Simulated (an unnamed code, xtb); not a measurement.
One start relaxed at several levels (xtb for GFN2-xTB, else the unnamed code in def2-TZVP; the unnamed code runs restricted): [H11Si5]+ (intended: bonds 11 H–Si, 4 Si–Si), torsions set: Si3-Si2-Si4-H11 = 120 deg, Si3-Si2-Si5-H14 = 180 deg.

```xyz
16

Si     0.7043     0.4865     2.1441
Si     0.0117     0.0076    -0.0338
Si    -2.3844    -0.0865     0.1446
Si     0.9582    -2.1404    -0.5776
Si     0.8473     1.8348    -1.3577
H      0.4364     1.6684     2.9785
H      1.5224    -0.2902     3.0870
H     -2.9036     1.1902     0.6250
H     -2.9173    -0.4011    -1.1763
H     -2.7148    -1.1413     1.1018
H      1.6709    -2.0004    -1.8426
H      1.8667    -2.5662     0.4819
H     -0.1273    -3.1093    -0.7121
H      2.3086     1.7759    -1.3848
H      0.3219     1.6822    -2.7105
H      0.3989     3.0896    -0.7670
```
Charge +1, spin multiplicity 1.

Bonds are judged by distance (1.2 times the sum of covalent radii, 1.32 for bridging hydrogen, 1.5 where pieces are held stiffly; atoms across a flat four-ring of two O, N, S or halogen bridges, and doubly bridged s-block atoms, are not joined).

```csv
level,first stationary point,lowering from it (kcal/mol),final structure,point group,Si–Si bonds (Å),Si–H bonds (Å),lowest mode (cm⁻¹),"rough cost (core-s, shared machine)"
GFN2-xTB,minimum,0.0,same bonds,Cs,2.335 to 2.404,1.458 to 1.471,25,-
PBE,minimum,0.0,"lost Si–Si; formed Si–Si, Si–H (bonds: 12 H–Si, 4 Si–Si)",Cs,2.320 to 2.373,1.485 to 1.699,57,700
B3LYP (VWN5),minimum,0.0,"lost Si–Si; formed Si–Si, Si–H (bonds: 12 H–Si, 4 Si–Si)",Cs,…,…,64,2000
```

Question: Estimate the withheld B3LYP (VWN5) entries.

Answer: 
- B3LYP (VWN5), Si–Si bonds (Å): 2.322 to 2.378
- B3LYP (VWN5), Si–H bonds (Å): 1.472 to 1.694

PBE: Another start of this set ends 0.22 kcal/mol lower at this level (bonds 12 H–Si, 5 Si–Si; Cs).
